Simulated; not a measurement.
The numbers below are computed, except where a source is named.
All-electron atom: Hg in [Hg]. Code: a radial shooting solver on a logarithmic mesh with Libxc functionals. Model: Dirac Kohn-Sham, PBE, spin-unpolarised, spherical densities, point nucleus.

Normalised radial functions P(r) = r R(r) (large component), r in bohr:

| r | 4f5/2 | 5d3/2 | 5d5/2 |
|---|---|---|---|
| 0.0007287 | 0.0000 | 0.0000 | 0.0000 |
| 0.00115 | 0.0000 | 0.0000 | 0.0000 |
| 0.001814 | 0.0000 | 0.0001 | 0.0000 |
| 0.002862 | 0.0000 | 0.0002 | 0.0001 |
| 0.004516 | 0.0000 | 0.0007 | 0.0004 |
| 0.007124 | 0.0001 | 0.0022 | 0.0014 |
| 0.01124 | 0.0003 | 0.0066 | 0.0047 |
| 0.01774 | 0.0013 | 0.0194 | 0.0154 |
| 0.02798 | 0.0062 | 0.0536 | 0.0452 |
| 0.04415 | 0.0273 | 0.1290 | 0.1143 |
| 0.06965 | 0.1054 | 0.2450 | 0.2267 |
| 0.109 | 0.3285 | 0.2985 | 0.2902 |
| 0.172 | 0.7962 | 0.0760 | 0.0955 |
| 0.2714 | 1.3409 | -0.3606 | -0.3297 |
| 0.4282 | 1.4390 | -0.3257 | -0.3376 |
| 0.6756 | 0.9224 | 0.4005 | 0.3441 |
| 1.066 | 0.3267 | 0.9075 | 0.8728 |
| 1.682 | 0.0546 | 0.7081 | 0.7224 |
| 2.653 | 0.0034 | 0.3037 | 0.3339 |
| 4.186 | 0.0000 | 0.0723 | 0.0892 |
| 6.605 | 0.0000 | 0.0077 | 0.0114 |

4f5/2: eigenvalue -97.946 eV, 0 radial nodes, <r> = 0.479 bohr, 90 % of the charge inside 0.767 bohr. 5d3/2: eigenvalue -10.995 eV, 2 radial nodes at r = 0.187, 0.540 bohr, <r> = 1.46 bohr, 90 % of the charge inside 2.27 bohr. 5d5/2: eigenvalue -9.160 eV, 2 radial nodes at r = 0.192, 0.553 bohr, <r> = 1.53 bohr, 90 % of the charge inside 2.40 bohr.

Timing: the run behind this needed 0.24 s on one thread (processor not recorded).
